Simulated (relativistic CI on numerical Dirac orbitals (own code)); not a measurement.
**Slater and spin-orbit integrals, Es**

Calculated at this level of theory: Dirac-Coulomb-Breit CI, KLI orbitals optimised for each configuration, QED by a radiative potential, valence Slater integrals scaled by 0.85, P86 correlation energy added to each configuration (own radial code, finite nucleus).

Slater integrals F^k, G^k are unscaled and averaged over j, outside the closed core [Rn]; ζ comes from projecting the Hamiltonian with its Breit term on Σ l·s of the shell.

- 5f¹¹7s²: F^2(5f,5f) = 84614, F^4(5f,5f) = 54836, F^6(5f,5f) = 40129, ζ(5f) = 3806.3 cm⁻¹; <r>(5f) = 1.167, <r^2>(5f) = 1.725 (bohr units).
- 5f¹¹7s7p: F^2(5f,5f) = 84996, F^4(5f,5f) = 55101, F^6(5f,5f) = 40327, ζ(5f) = 3789.9, G^3(5f,7s) = 3277.3, F^2(5f,7p) = 4659.8, G^2(5f,7p) = 1085.9, G^4(5f,7p) = 938.81, G^1(7s,7p) = 18950, ζ(7p) = 2608.9 cm⁻¹; <r>(5f) = 1.161, <r^2>(5f) = 1.693, <r>(7s) = 3.898, <r^2>(7s) = 17.38, <r>(7p) = 6.154, <r^2>(7p) = 43.66 (bohr units).
- 5f¹⁰7s²6d: F^2(5f,5f) = 88784, F^4(5f,5f) = 57828, F^6(5f,5f) = 42416, ζ(5f) = 4013.7, F^2(5f,6d) = 20772, F^4(5f,6d) = 10184, G^1(5f,6d) = 10813, G^3(5f,6d) = 7912.3, G^5(5f,6d) = 5904.5, ζ(6d) = 1017.9 cm⁻¹; <r>(5f) = 1.117, <r^2>(5f) = 1.533, <r>(6d) = 3.379, <r^2>(6d) = 14.32 (bohr units).

In this model ζ of a weakly bound d, f or g electron outside closed shells comes out too small, for d by up to a factor of two or three and at times with the wrong sign; that of an outer p electron is too small as well.

For a near-neutral ion this model can misplace configurations by up to about 10,000 cm⁻¹ (more where the count of f electrons changes) and terms by 10 to 25 % of their spread. Rates follow the energies as ν³ (E1, M1) or ν⁵ (E2), so they and the lifetimes can be off by large factors. The fine structure of a lone outer electron comes out too small, for d and f at times inverted, and misplaced configurations move strength between like terms. 2 of the 17 excited levels that our extract of the measured tables holds in this range could be paired (the sources list more); they are missed by 5608 cm⁻¹ on average and 5729 at most, and levels without a partner can miss by more. Some levels of the ground configuration have no partner and can miss by 10 % or more.

Averages of the first 8 configurations, taken without configuration mixing, which lowers the lowest level and can move excited configurations by several eV; other configurations of the list can lie among them:

| Configuration | Parity | States | Average energy above the lowest level (eV) |
| --- | --- | --- | --- |
| 5f¹¹7s² | odd | 364 | 4.1 |
| 5f¹¹7s7p | even | 4368 | 6.5 |
| 5f¹⁰7s²6d | even | 10010 | 7.7 |
| 5f¹¹7s8s | odd | 1456 | 7.8 |
| 5f¹²7s | even | 182 | 7.7 |
| 5f¹⁰7s²7p | odd | 6006 | 8.2 |
| 5f¹²7p | odd | 546 | 9.6 |
| 5f¹³ | odd | 14 | 15.0 |

The calculation behind this took 4.1 s of wall time on one thread of Arm Neoverse N1. The host was shared, so the time is rough.
